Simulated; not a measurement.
(LiOMe)2 ring (C₂H₆Li₂O₂). Total charge 0; singlet. Geometry r2SCAN-D4/def2-SVP, basis def2-TZVP.

```
run  HOMO (eV)  LUMO (eV)
  A      -9.92       1.04
  B      -6.29       0.02
  C      -7.56      -0.02
  D      -6.09      -0.36
  E      -8.50       0.25
  F      -4.87      -0.32
```

**Question.** The runs used BHLYP, HF, PBE0, r2SCAN, r2SCAN0, ωB97M-V. Estimate which is which.

**Answer.** A HF (100 % exact exchange); B r2SCAN0 (25 % exact exchange); C BHLYP (50 % exact exchange); D PBE0 (25 % exact exchange); E ωB97M-V (range-separated); F r2SCAN (0 % exact exchange). Exact exchange lowers occupied and raises empty levels; among semilocal functionals meta-GGAs tend to open the gap a little, and such runs are hard to tell apart. The gap grows from 4.55 eV (r2SCAN) to 10.96 eV (HF).

Timing: 6 timed runs behind this (inputs of 12 atoms) took 0.8 to 6.5 s of wall time each (median 2.7 s), on 4 threads of Arm Neoverse V1. The hosts were shared with other jobs. The program was a development build.
